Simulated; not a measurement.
Relaxation of cis-NiI2(py)2 (C₁₀H₁₀I₂N₂Ni) with RKS PBE-D4/def2-SVP.

```sh
$ dft run in.yaml --threads 2 --pin off --events-out ev --progress --plain --max-ram 22528MiB --backend cuda --devices 0, --max-vram 18GiB
```

```yaml
crystal:
  periodic: [false, false, false]
  atoms:
    - {symbol: C, position_ang: [-1.192450, 1.353310, 1.138810]}
    - {symbol: C, position_ang: [-2.573880, 1.405300, 1.182430]}
    - {symbol: C, position_ang: [-3.275370, 1.507250, -0.008210]}
    - {symbol: C, position_ang: [-2.561580, 1.551040, -1.195130]}
    - {symbol: C, position_ang: [-1.180720, 1.494360, -1.144920]}
    - {symbol: C, position_ang: [1.469210, -1.176590, -1.138780]}
    - {symbol: C, position_ang: [1.509310, -2.558220, -1.189770]}
    - {symbol: C, position_ang: [1.498780, -3.270670, -0.001180]}
    - {symbol: C, position_ang: [1.450410, -2.567540, 1.191760]}
    - {symbol: C, position_ang: [1.414640, -1.185410, 1.149030]}
    - {symbol: I, position_ang: [3.912490, 1.433490, 0.029230]}
    - {symbol: I, position_ang: [1.406790, 3.910200, -0.013160]}
    - {symbol: N, position_ang: [-0.510400, 1.395620, -0.000960]}
    - {symbol: N, position_ang: [1.419500, -0.505260, 0.007330]}
    - {symbol: Ni, position_ang: [1.480130, 1.479350, 0.007290]}
    - {symbol: H, position_ang: [-0.615430, 1.293320, 2.054550]}
    - {symbol: H, position_ang: [-3.083280, 1.375540, 2.132320]}
    - {symbol: H, position_ang: [-4.353280, 1.560150, -0.010040]}
    - {symbol: H, position_ang: [-3.061330, 1.638600, -2.146520]}
    - {symbol: H, position_ang: [-0.592620, 1.549180, -2.053960]}
    - {symbol: H, position_ang: [1.496460, -0.590760, -2.050600]}
    - {symbol: H, position_ang: [1.556610, -3.060000, -2.143060]}
    - {symbol: H, position_ang: [1.536500, -4.349250, -0.004630]}
    - {symbol: H, position_ang: [1.449560, -3.076110, 2.142540]}
    - {symbol: H, position_ang: [1.399930, -0.606870, 2.065630]}
basis:
  gaussian: {orbitals: def2-SVP}
hamiltonian: {xc: pbe, dispersion: d4}
scf: {lower_state_search: "off"}
output: {orbitals: {seedname: orbitals}}
relax: {f_tol: 0.03, max_steps: 70}
```

It took 75 s on 2 threads of AMD EPYC 7R13 on a shared host and a share (18 GiB) of an NVIDIA H100 80GB HBM3, peak host memory 1 GiB.

Positions (Å) and forces (eV/Å) at steps 1, 2, 3, 4, 7, 8, 9, 10, 11, 12, 13 of 22:

```xyz
25
step=1 energy=-70723.4167 eV
C    -1.192    1.353    1.139    0.007   -0.074    0.606
C    -2.574    1.405    1.182   -0.047   -0.038   -0.003
C    -3.275    1.507   -0.008   -0.133    0.015    0.008
C    -2.562    1.551   -1.195   -0.041   -0.042   -0.010
C    -1.181    1.494   -1.145    0.003    0.019   -0.608
C     1.469   -1.177   -1.139   -0.007   -0.021   -0.622
C     1.509   -2.558   -1.190   -0.039   -0.036    0.000
C     1.499   -3.271   -0.001    0.014   -0.141   -0.004
C     1.450   -2.568    1.192   -0.036   -0.034    0.001
C     1.415   -1.185    1.149   -0.043   -0.021    0.614
I     3.912    1.433    0.029    0.574   -0.109    0.005
I     1.407    3.910   -0.013   -0.118    0.582   -0.011
N    -0.510    1.396   -0.001    1.484    0.270   -0.004
N     1.419   -0.505    0.007    0.252    1.487    0.006
Ni    1.480    1.479    0.007   -1.280   -1.295    0.010
H    -0.615    1.293    2.055    0.377   -0.015    0.479
H    -3.083    1.376    2.132   -0.337   -0.021    0.684
H    -4.353    1.560   -0.010   -0.766    0.035   -0.004
H    -3.061    1.639   -2.147   -0.331    0.057   -0.687
H    -0.593    1.549   -2.054    0.376    0.052   -0.468
H     1.496   -0.591   -2.051    0.029    0.381   -0.466
H     1.557   -3.060   -2.143    0.030   -0.329   -0.685
H     1.536   -4.349   -0.005    0.026   -0.766   -0.001
H     1.450   -3.076    2.143    0.000   -0.337    0.685
H     1.400   -0.607    2.066    0.009    0.380    0.476
25
step=2 energy=-70723.6378 eV
C    -1.197    1.390    1.152   -0.066   -0.021    0.297
C    -2.591    1.415    1.192    0.005    0.020   -0.049
C    -3.299    1.512   -0.010   -0.051   -0.038    0.005
C    -2.579    1.566   -1.208    0.020    0.014    0.046
C    -1.185    1.542   -1.158   -0.084    0.021   -0.310
C     1.505   -1.183   -1.151    0.001   -0.087   -0.309
C     1.520   -2.577   -1.200    0.015    0.014    0.049
C     1.506   -3.296    0.000   -0.033   -0.053   -0.001
C     1.465   -2.586    1.204    0.020    0.011   -0.047
C     1.453   -1.192    1.164   -0.007   -0.083    0.306
I     3.956    1.301    0.030    0.018    0.219   -0.001
I     1.272    3.952   -0.020    0.232    0.033   -0.002
N    -0.511    1.458    0.000    0.906   -0.196    0.004
N     1.475   -0.508    0.009   -0.192    0.900    0.001
Ni    1.454    1.451    0.008   -0.681   -0.654    0.004
H    -0.608    1.341    2.076    0.115   -0.004    0.088
H    -3.107    1.373    2.155   -0.080   -0.012    0.176
H    -4.393    1.545   -0.013   -0.189    0.004   -0.002
H    -3.086    1.644   -2.174   -0.078    0.010   -0.178
H    -0.586    1.617   -2.073    0.111    0.016   -0.081
H     1.543   -0.586   -2.069    0.011    0.117   -0.083
H     1.556   -3.086   -2.167    0.003   -0.077   -0.177
H     1.529   -4.390   -0.004    0.003   -0.191    0.000
H     1.457   -3.102    2.169   -0.005   -0.081    0.178
H     1.451   -0.602    2.088    0.005    0.117    0.087
25
step=3 energy=-70723.7119 eV
C    -1.168    1.355    1.158   -0.105    0.016    0.080
C    -2.568    1.379    1.196    0.031   -0.016   -0.051
C    -3.279    1.471   -0.011   -0.007    0.009    0.003
C    -2.557    1.537   -1.213    0.034   -0.016    0.049
C    -1.158    1.516   -1.167   -0.109    0.036   -0.086
C     1.472   -1.157   -1.158    0.024   -0.109   -0.081
C     1.486   -2.556   -1.203   -0.016    0.032    0.049
C     1.467   -3.277    0.001    0.009   -0.007    0.003
C     1.434   -2.564    1.211   -0.013    0.030   -0.050
C     1.421   -1.164    1.173    0.022   -0.107    0.080
I     3.959    1.389    0.029   -0.102   -0.034    0.000
I     1.366    3.961   -0.023   -0.030   -0.113   -0.004
N    -0.480    1.425   -0.002    0.227    0.074    0.002
N     1.438   -0.478    0.010    0.066    0.218    0.006
Ni    1.435    1.435    0.008   -0.121   -0.103   -0.002
H    -0.572    1.312    2.084   -0.011   -0.005   -0.071
H    -3.087    1.336    2.166    0.035    0.001   -0.054
H    -4.381    1.503   -0.013    0.072   -0.013   -0.001
H    -3.068    1.619   -2.186    0.034   -0.004    0.054
H    -0.552    1.608   -2.083   -0.011   -0.013    0.073
H     1.519   -0.553   -2.078   -0.012   -0.007    0.070
H     1.523   -3.068   -2.178   -0.002    0.035    0.054
H     1.491   -4.379   -0.002   -0.011    0.071    0.001
H     1.430   -3.082    2.182    0.000    0.034   -0.053
H     1.430   -0.567    2.099   -0.005   -0.009   -0.072
25
step=4 energy=-70723.7193 eV
C    -1.161    1.356    1.157   -0.072   -0.019    0.041
C    -2.559    1.369    1.194    0.021    0.005   -0.027
C    -3.271    1.462   -0.012   -0.011   -0.012    0.001
C    -2.548    1.536   -1.213    0.025    0.004    0.029
C    -1.151    1.525   -1.168   -0.081   -0.005   -0.052
C     1.473   -1.150   -1.157   -0.013   -0.076   -0.047
C     1.479   -2.548   -1.201    0.004    0.023    0.027
C     1.459   -3.269    0.003   -0.010   -0.010    0.001
C     1.431   -2.555    1.211    0.007    0.021   -0.027
C     1.426   -1.157    1.174   -0.011   -0.075    0.043
I     3.938    1.371    0.028    0.025   -0.006    0.001
I     1.350    3.939   -0.026   -0.001    0.023   -0.005
N    -0.472    1.432   -0.002    0.042    0.000    0.004
N     1.443   -0.470    0.011   -0.003    0.039    0.007
Ni    1.425    1.426    0.007    0.009    0.018    0.001
H    -0.564    1.306    2.081    0.000    0.006   -0.030
H    -3.078    1.318    2.162    0.016   -0.003   -0.021
H    -4.372    1.481   -0.015    0.031   -0.001   -0.001
H    -3.059    1.617   -2.184    0.015   -0.002    0.020
H    -0.544    1.617   -2.082    0.001    0.006    0.033
H     1.514   -0.546   -2.076    0.004    0.002    0.032
H     1.510   -3.060   -2.174   -0.003    0.016    0.020
H     1.472   -4.370    0.001    0.000    0.030    0.001
H     1.424   -3.072    2.182   -0.001    0.015   -0.020
H     1.433   -0.558    2.098    0.007    0.001   -0.031
25
step=7 energy=-70723.7241 eV
C    -1.129    1.297    1.139    0.099    0.024   -0.107
C    -2.525    1.247    1.168   -0.010   -0.015    0.043
C    -3.237    1.359   -0.034    0.043    0.017   -0.055
C    -2.514    1.530   -1.225   -0.041   -0.010    0.012
C    -1.119    1.584   -1.176    0.082    0.017    0.054
C     1.428   -1.127   -1.142    0.011    0.098    0.088
C     1.380   -2.523   -1.175   -0.009   -0.014   -0.039
C     1.364   -3.235    0.032    0.010    0.030    0.027
C     1.403   -2.512    1.233   -0.008   -0.025    0.012
C     1.453   -1.117    1.189    0.020    0.079   -0.048
I     3.978    1.386    0.027   -0.027    0.003    0.005
I     1.390    3.979   -0.064    0.004   -0.026   -0.011
N    -0.436    1.460   -0.013   -0.116   -0.015    0.044
N     1.459   -0.434    0.021   -0.007   -0.100   -0.023
Ni    1.461    1.463    0.000    0.011    0.007    0.003
H    -0.530    1.232    2.058   -0.002   -0.014    0.029
H    -3.042    1.126    2.132    0.008    0.001   -0.017
H    -4.337    1.324   -0.042   -0.007   -0.001   -0.010
H    -3.022    1.633   -2.194   -0.018    0.005   -0.014
H    -0.509    1.756   -2.076   -0.035   -0.002    0.011
H     1.467   -0.526   -2.062   -0.008   -0.004   -0.036
H     1.364   -3.039   -2.145   -0.001   -0.003   -0.003
H     1.331   -4.334    0.036   -0.002   -0.013    0.005
H     1.404   -3.020    2.208    0.003   -0.016    0.019
H     1.519   -0.508    2.103    0.000   -0.022    0.012
25
step=8 energy=-70723.7252 eV
C    -1.108    1.232    1.117    0.169    0.056   -0.240
C    -2.503    1.138    1.138    0.006   -0.011    0.065
C    -3.214    1.290   -0.061    0.115    0.046   -0.170
C    -2.488    1.551   -1.240   -0.096   -0.021    0.103
C    -1.095    1.650   -1.184    0.114    0.012    0.075
C     1.378   -1.112   -1.126    0.016    0.152    0.173
C     1.292   -2.507   -1.147   -0.003    0.001   -0.059
C     1.299   -3.211    0.066    0.015    0.071    0.090
C     1.404   -2.479    1.260   -0.003   -0.046   -0.031
C     1.494   -1.085    1.205    0.021    0.098   -0.055
I     4.001    1.398    0.031   -0.030    0.005    0.012
I     1.421    4.002   -0.103    0.005   -0.029   -0.016
N    -0.413    1.479   -0.024   -0.237   -0.042    0.156
N     1.471   -0.411    0.032   -0.007   -0.184   -0.092
Ni    1.484    1.488   -0.006   -0.010   -0.013    0.003
H    -0.510    1.132    2.034   -0.007   -0.017    0.008
H    -3.021    0.950    2.094    0.062    0.019   -0.111
H    -4.312    1.216   -0.075    0.035    0.009   -0.032
H    -2.994    1.689   -2.206   -0.029    0.002    0.011
H    -0.484    1.896   -2.070   -0.122   -0.033    0.116
H     1.396   -0.516   -2.049   -0.015   -0.012   -0.037
H     1.227   -3.030   -2.114    0.000    0.024    0.044
H     1.233   -4.309    0.078    0.002    0.015    0.017
H     1.426   -2.980    2.239    0.004   -0.024    0.011
H     1.616   -0.470    2.111   -0.005   -0.078   -0.041
25
step=9 energy=-70723.7309 eV
C    -1.115    1.218    1.111    0.135    0.057   -0.199
C    -2.511    1.135    1.129    0.008   -0.013    0.029
C    -3.218    1.306   -0.069    0.045    0.026   -0.064
C    -2.493    1.574   -1.243   -0.047   -0.005    0.020
C    -1.099    1.663   -1.183    0.079    0.007    0.075
C     1.365   -1.117   -1.121    0.020    0.116    0.137
C     1.289   -2.512   -1.141   -0.007    0.000   -0.026
C     1.314   -3.215    0.073    0.012    0.035    0.031
C     1.428   -2.484    1.266    0.000   -0.023    0.002
C     1.510   -1.090    1.208    0.018    0.064   -0.048
I     3.993    1.398    0.045   -0.016   -0.001    0.015
I     1.420    3.994   -0.121   -0.002   -0.018   -0.014
N    -0.419    1.475   -0.026   -0.188   -0.045    0.121
N     1.469   -0.416    0.035   -0.018   -0.142   -0.066
Ni    1.478    1.482   -0.005    0.003    0.001   -0.005
H    -0.519    1.102    2.028   -0.005   -0.018   -0.002
H    -3.030    0.941    2.081    0.036    0.010   -0.065
H    -4.317    1.241   -0.086    0.025    0.006   -0.020
H    -2.999    1.725   -2.207   -0.015    0.002    0.013
H    -0.489    1.914   -2.067   -0.071   -0.017    0.069
H     1.368   -0.523   -2.047   -0.017   -0.011   -0.015
H     1.216   -3.037   -2.105   -0.001    0.015    0.029
H     1.255   -4.314    0.088    0.002    0.014    0.010
H     1.464   -2.985    2.244    0.004   -0.012    0.000
H     1.639   -0.475    2.113    0.000   -0.047   -0.026
25
step=10 energy=-70723.7464 eV
C    -1.130    1.131    1.066    0.094   -0.031   -0.062
C    -2.526    1.076    1.074   -0.076    0.053   -0.147
C    -3.228    1.351   -0.114    0.001   -0.066    0.197
C    -2.501    1.685   -1.264    0.043    0.025   -0.058
C    -1.105    1.748   -1.191   -0.017   -0.043    0.115
C     1.281   -1.129   -1.089   -0.036    0.070    0.039
C     1.230   -2.526   -1.097    0.023   -0.078    0.130
C     1.356   -3.222    0.119   -0.022    0.035   -0.129
C     1.541   -2.489    1.300    0.003    0.006   -0.004
C     1.602   -1.093    1.229   -0.010   -0.002   -0.096
I     3.975    1.370    0.158   -0.007    0.071    0.011
I     1.390    3.974   -0.232    0.081   -0.004    0.000
N    -0.432    1.460   -0.048   -0.103    0.014   -0.055
N     1.460   -0.427    0.056    0.014   -0.076    0.060
Ni    1.464    1.468   -0.008   -0.023   -0.027    0.009
H    -0.541    0.915    1.975   -0.069    0.041   -0.157
H    -3.052    0.823    2.006   -0.012   -0.004   -0.019
H    -4.327    1.308   -0.140    0.005    0.003    0.018
H    -3.005    1.912   -2.218    0.051   -0.013    0.094
H    -0.497    2.055   -2.053    0.044    0.002    0.018
H     1.189   -0.543   -2.020    0.013   -0.063    0.161
H     1.098   -3.057   -2.053   -0.001    0.007    0.050
H     1.314   -4.322    0.143    0.004    0.010   -0.012
H     1.650   -2.988    2.277   -0.001    0.047   -0.100
H     1.793   -0.480    2.123    0.001    0.021   -0.065
25
step=11 energy=-70723.7111 eV rejected
C    -1.152    1.033    1.010    0.094    0.025   -0.032
C    -2.549    1.001    1.013   -0.166    0.073   -0.273
C    -3.246    1.373   -0.159    0.084   -0.097    0.276
C    -2.514    1.779   -1.285    0.005    0.023   -0.004
C    -1.118    1.822   -1.202    0.033   -0.074    0.266
C     1.178   -1.147   -1.048    0.027    0.092    0.078
C     1.151   -2.545   -1.048    0.037   -0.172    0.250
C     1.378   -3.235    0.163   -0.041    0.131   -0.192
C     1.644   -2.496    1.330    0.005   -0.058   -0.072
C     1.691   -1.101    1.247   -0.027    0.070   -0.257
I     3.955    1.517    0.273    0.006   -0.325    0.060
I     1.559    3.956   -0.319   -0.356   -0.003   -0.054
N    -0.450    1.442   -0.077   -0.112    0.159   -0.226
N     1.447   -0.441    0.080    0.093   -0.115    0.176
Ni    1.445    1.453   -0.009    0.300    0.224    0.032
H    -0.569    0.738    1.908   -0.133    0.098   -0.326
H    -3.079    0.688    1.927   -0.005    0.022   -0.092
H    -4.346    1.350   -0.188    0.001   -0.011    0.032
H    -3.015    2.082   -2.224    0.102   -0.063    0.213
H    -0.507    2.192   -2.040    0.065   -0.025    0.094
H     1.000   -0.567   -1.978    0.046   -0.123    0.347
H     0.953   -3.081   -1.993    0.019    0.023    0.142
H     1.353   -4.335    0.194   -0.003    0.010   -0.023
H     1.833   -2.992    2.301   -0.037    0.096   -0.231
H     1.955   -0.485    2.124   -0.037    0.019   -0.182
25
step=12 energy=-70723.7617 eV
C    -1.139    1.088    1.034    0.060    0.045   -0.035
C    -2.536    1.041    1.041   -0.057   -0.003   -0.095
C    -3.235    1.356   -0.136    0.005   -0.013    0.116
C    -2.504    1.729   -1.273    0.019    0.006   -0.028
C    -1.109    1.786   -1.197   -0.015   -0.017    0.083
C     1.230   -1.135   -1.064    0.027    0.051    0.047
C     1.188   -2.533   -1.071   -0.009   -0.059    0.085
C     1.363   -3.228    0.139    0.003    0.033   -0.077
C     1.593   -2.491    1.311    0.002   -0.007   -0.011
C     1.651   -1.096    1.237   -0.002    0.001   -0.075
I     3.969    1.400    0.215   -0.016    0.008    0.016
I     1.428    3.968   -0.269    0.007   -0.018   -0.001
N    -0.437    1.458   -0.064   -0.068   -0.019   -0.069
N     1.460   -0.432    0.070   -0.028   -0.058    0.049
Ni    1.459    1.464   -0.005    0.057    0.038    0.003
H    -0.552    0.845    1.937   -0.042    0.011   -0.113
H    -3.063    0.758    1.965    0.001    0.004   -0.031
H    -4.334    1.321   -0.163    0.005   -0.005    0.008
H    -3.005    1.990   -2.219    0.039   -0.015    0.075
H    -0.496    2.123   -2.046    0.023   -0.005    0.034
H     1.099   -0.551   -1.990   -0.004   -0.042    0.123
H     1.022   -3.064   -2.020    0.000    0.012    0.052
H     1.328   -4.327    0.164   -0.001    0.008   -0.006
H     1.742   -2.989    2.283   -0.004    0.038   -0.083
H     1.880   -0.480    2.121   -0.002    0.007   -0.070
25
step=13 energy=-70723.7734 eV
C    -1.144    1.059    1.005    0.031   -0.023   -0.035
C    -2.541    1.012    1.010   -0.034    0.025   -0.027
C    -3.239    1.366   -0.155    0.016   -0.025    0.026
C    -2.504    1.765   -1.282   -0.007    0.006    0.003
C    -1.109    1.815   -1.204   -0.006   -0.005    0.039
C     1.185   -1.139   -1.038   -0.018    0.038    0.049
C     1.148   -2.536   -1.045    0.012   -0.043    0.040
C     1.373   -3.231    0.155   -0.013    0.038   -0.025
C     1.641   -2.493    1.319    0.001   -0.025   -0.019
C     1.693   -1.098    1.243    0.006    0.011   -0.047
I     3.962    1.414    0.267   -0.009   -0.013    0.018
I     1.444    3.962   -0.291   -0.014   -0.004   -0.004
N    -0.439    1.455   -0.081   -0.047    0.022   -0.045
N     1.454   -0.433    0.086    0.017   -0.051    0.027
Ni    1.458    1.462    0.000    0.048    0.033    0.002
H    -0.559    0.779    1.896   -0.021    0.016   -0.056
H    -3.069    0.704    1.925    0.010    0.004   -0.035
H    -4.338    1.332   -0.184    0.003    0.004    0.002
H    -3.003    2.052   -2.220    0.021   -0.007    0.046
H    -0.493    2.174   -2.042    0.002   -0.010    0.034
H     1.008   -0.554   -1.956    0.006   -0.029    0.081
H     0.948   -3.068   -1.988   -0.001    0.015    0.050
H     1.342   -4.330    0.181    0.004    0.004   -0.002
H     1.826   -2.990    2.284    0.001    0.024   -0.061
H     1.955   -0.480    2.116   -0.010   -0.007   -0.060
```

In the def2 sets I takes a core potential; there is no spin–orbit coupling. The restricted singlet is unstable towards broken spin symmetry in Hartree–Fock (as tested in another run); at PBE-D4/def2-SVP this wasn't settled. Another isomer (singlet) lies 0.51 eV lower at PBE0-D4/def2-TZVP; other spin states weren't run for this one.
